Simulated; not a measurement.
Total energies of CH5NSSe, SMILES `NC(S)[SeH]`.

Cartesian coordinates in Å:
```
N -1.044 -0.500 0.782
C 0.250 -0.043 0.418
S 0.137 1.764 0.320
Se 1.083 -0.852 -1.215
H -1.730 -0.295 0.066
H -1.050 -1.494 0.971
H 0.961 -0.326 1.195
H 1.251 1.947 -0.403
H 0.141 -0.201 -2.135
```

Charge 0, multiplicity 1. Correlated methods include outer-core shells of Se, which these sets cover unevenly. Scalar relativity is left out up to krypton. Geometry: relaxed with PBE0-D4/def2-TZVP. It is one conformer, not always the lowest. Basis def2-TZVPP.

RPA on PBE orbitals: Hartree–Fock energy of these orbitals -2892.57931 Eh, correlation -1.35251 Eh (frozen core).

```tsv
functional	energy without D4 (Eh)	D4 term (kJ/mol)
LDA (SPW92)	-2890.03503	–
PBE	-2895.00141	-21.9
revPBE	-2895.35288	-66.6
BLYP	-2895.64251	-49.0
r2SCAN	-2895.55836	-5.0
B97M-V	-2895.10184	–
PBE0	-2895.11781	-18.4
B3LYP	-2895.70688	-35.9
r2SCANh	-2895.54805	-5.4
r2SCAN0	-2895.53387	-6.0
HSE06 (plane-wave form)	-2895.10831	-17.2
BHLYP	-2895.57206	-28.0
CAM-B3LYP	-2895.73576	-18.8
LC-ωPBE	-2895.15073	–
ωB97X-V	-2895.34088	–
ωB97M-V	-2895.44894	–
B2PLYP	-2895.06312	–
PBE-QIDH	-2894.70180	–
```

B3LYP takes the VWN-RPA correlation (the form of Gaussian; ORCA's B3LYP/G). HSE06 is the plane-wave form, built on full-range PBE exchange. The double hybrids freeze the cores in their second-order part.

LC-ωPBE has ω = 0.4 bohr⁻¹.

Wall times of runs on this molecule (9 atoms): LC-wPBE/def2-TZVPP single point, 1.9 s; PBE0-D4/def2-TZVPP single point, 2.1 s; B97M-V/def2-TZVPP single point, 6 s; wB97M-V/def2-TZVPP single point, 8 s; PBE0-D4/def2-TZVP relaxation, 21 s; PBE0-D4/def2-TZVP vibrational analysis, 91 s. They ran on 4 threads of Arm Neoverse V2. The hosts were shared, so the times are rough. The program was a development build.
